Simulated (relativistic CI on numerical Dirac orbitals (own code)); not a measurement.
**Calculated levels, Rf¹³⁺**

Calculated at this level of theory: Dirac-Coulomb-Breit CI, separate exchange-only KLI orbitals for each configuration, a model potential for QED, unscaled Slater integrals (own radial code, finite nucleus).

Configurations in the expansion (outside the closed core [Xe] 4f14 5d10 6p6): 5f⁵6s², 5f⁷, 5f⁶6s, 5f⁴6s²7s, 5f⁴6s²7p, 5f⁶7s, 5f³6s²7s², 5f⁵7s². Levels of other configurations are missing.

```tsv
No.	Configuration	Term	J	E (eV)	%	Landé g	Lifetime (s)	jj configuration (%)
41	5f⁵6s²	⁴G°	5/2	10.5361	33	1.139	1.06e-03	5f5/2^3 5f7/2^2 (72)
42	5f⁵6s²	⁴I°	11/2	10.6506	41	0.996	7.64e-04	5f5/2^2 5f7/2^3 (63)
43	5f⁵6s²	⁴G°	7/2	10.8065	46	1.029	1.08e-03	5f5/2^3 5f7/2^2 (65)
44	5f⁵6s²	⁶H°	13/2	10.8364	27	1.056	8.53e-04	5f5/2^2 5f7/2^3 (57)
45	5f⁵6s²	²P°	3/2	11.0803	23	1.376	2.60e-03	5f5/2^3 5f7/2^2 (82)
46	5f⁵6s²	²H°	11/2	11.1824	38	1.062	1.77e-03	5f5/2^3 5f7/2^2 (65)
47	5f⁵6s²	⁴F°	7/2	11.2173	31	1.162	2.53e-03	5f5/2^3 5f7/2^2 (65)
48	5f⁵6s²	⁴D°	7/2	11.3412	22	1.256	1.25e-03	5f5/2^2 5f7/2^3 (48)
49	5f⁵6s²	²K°	15/2	11.3532	35	1.068	2.15e-03	5f5/2^3 5f7/2^2 (68)
50	5f⁵6s²	⁴F°	9/2	11.3686	32	1.061	2.61e-03	5f5/2^3 5f7/2^2 (60)
51	5f⁵6s²	⁴F°	5/2	11.6060	37	1.051	1.43e-03	5f5/2^3 5f7/2^2 (60)
52	5f⁵6s²	⁴D°	3/2	11.6680	47	1.227	6.47e-04	5f5/2^2 5f7/2^3 (64)
53	5f⁵6s²	⁴K°	17/2	11.7857	54	1.092	1.48e-03	5f5/2^2 5f7/2^3 (94)
54	5f⁵6s²	⁴G°	5/2	11.8756	42	0.891	1.06e-03	5f5/2^2 5f7/2^3 (51)
55	5f⁵6s²	²H°	11/2	12.0410	34	1.068	1.69e-03	5f5/2^3 5f7/2^2 (69)
56	5f⁵6s²	⁴G°	9/2	12.0801	39	1.067	7.44e-04	5f5/2^2 5f7/2^3 (55)
57	5f⁵6s²	²I°	13/2	12.2083	29	1.062	2.67e-03	5f5/2^3 5f7/2^2 (79)
58	5f⁵6s²	⁴P°	1/2	12.2225	72	1.902	7.88e-04	5f5/2^2 5f7/2^3 (73)
59	5f⁵6s²	⁴M°	19/2	12.3471	48	1.046	1.75e-03	5f5/2^2 5f7/2^3 (89)
60	5f⁵6s²	⁴K°	15/2	12.3768	55	1.053	1.53e-03	5f5/2^2 5f7/2^3 (96)
61	5f⁵6s²	⁴G°	7/2	12.4661	25	1.041	1.17e-03	5f5/2^3 5f7/2^2 (50)
62	5f⁵6s²	⁴H°	9/2	12.5367	29	1.062	1.13e-03	5f5/2^2 5f7/2^3 (65)
63	5f⁵6s²	⁴F°	9/2	12.8543	28	1.088	9.26e-04	5f5/2^2 5f7/2^3 (60)
64	5f⁵6s²	⁴G°	11/2	12.8805	34	1.100	1.25e-03	5f5/2^2 5f7/2^3 (48)
65	5f⁵6s²	²O°	21/2	12.8959	51	1.045	1.98e-03	5f5/2^2 5f7/2^3 (84)
66	5f⁵6s²	⁴L°	19/2	12.9165	53	1.064	1.47e-03	5f5/2^2 5f7/2^3 (95)
67	5f⁵6s²	⁴F°	7/2	12.9554	45	1.236	1.72e-03	5f5/2^2 5f7/2^3 (70)
68	5f⁵6s²	⁴H°	13/2	13.2551	42	1.083	1.42e-03	5f5/2^2 5f7/2^3 (72)
69	5f⁵6s²	²M°	17/2	13.3135	49	1.015	1.78e-03	5f5/2^2 5f7/2^3 (90)
70	5f⁵6s²	²F°	5/2	13.3516	27	1.030	8.30e-04	5f5/2^2 5f7/2^3 (66)
```

Energies count from the lowest computed level; ° marks odd parity; lifetimes are radiative, by E1, M1, E2, M2 decay to levels of this space only. Filled j subshells are mostly left out of the jj labels.

The mean weight of the leading LS term, summed over parents, in these 30 levels is 39 %, and that of the leading jj configuration (from the same eigenvectors) 69 %, so jj coupling describes them better and the LS labels are nominal.

At this charge energies of transitions that change n are usually good to better than 1 %, and those within a shell (Δn = 0) to a few per cent. Terms inside the open d or f shell come out 10 to 20 % too wide with unscaled integrals. Levels and lines within the n = 5 or 6 shells can be off by up to 10 % or somewhat more, and those that change n by about 2 %, since core polarisation is missing.

LS names give the leading component of a level, which can be under half, so a name can repeat, a term be missing and a line seem to break the LS rules.

Cost: the run behind this took 1.8 s of wall time on one thread (processor not recorded).
